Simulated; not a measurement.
Results of a calculation; reference values are marked as such.
All-electron atom: Pt4+ in [Kr] 4d10 4f14 5s2 5p5 5d6 6p1 (not the ground configuration). Level of theory: Dirac Kohn-Sham, PBEsol, spin-unpolarised, spherical densities, point nucleus; open shells are shared between the two j in proportion to 2j + 1 (a radial shooting solver on a logarithmic mesh with Libxc functionals).

Radial electron density D(r) = 4 pi r^2 rho(r):

```
   r/bohr * D(r) (the largest magnitude, 143, reaches the edge; | marks zero)
0.0008758 |  *
 0.001187 |    *
 0.001622 |       *
 0.002198 |           *
 0.003002 |                *
 0.004069 |                       *
 0.005559 |                               *
 0.007595 |                                      *
  0.01029 |                                          *
  0.01406 |                                         *
  0.01906 |                                      *
  0.02603 |                                      *
  0.03528 |                                             *
   0.0482 |                                                      *
  0.06585 |                                                   *
  0.08925 |                                           *
   0.1219 |                                               *
   0.1652 |                                                 *
   0.2258 |                                *
    0.306 |                             *
    0.418 |                               *
    0.571 |                  *
   0.7739 |         *
    1.057 |     *
    1.433 |  *
    1.958 |*
    2.653 *
    3.624 *
    4.951 *
     6.71 *
```

D(r) has 4 maxima, at r = 0.0116, 0.0526, 0.147, 0.383 bohr, and minima at 0.0227, 0.0944, 0.271 bohr, inside which lie 2.02, 11.06, 30.01 electrons.

Run time: the calculation behind this took 0.28 s of wall time on one thread (processor not recorded).
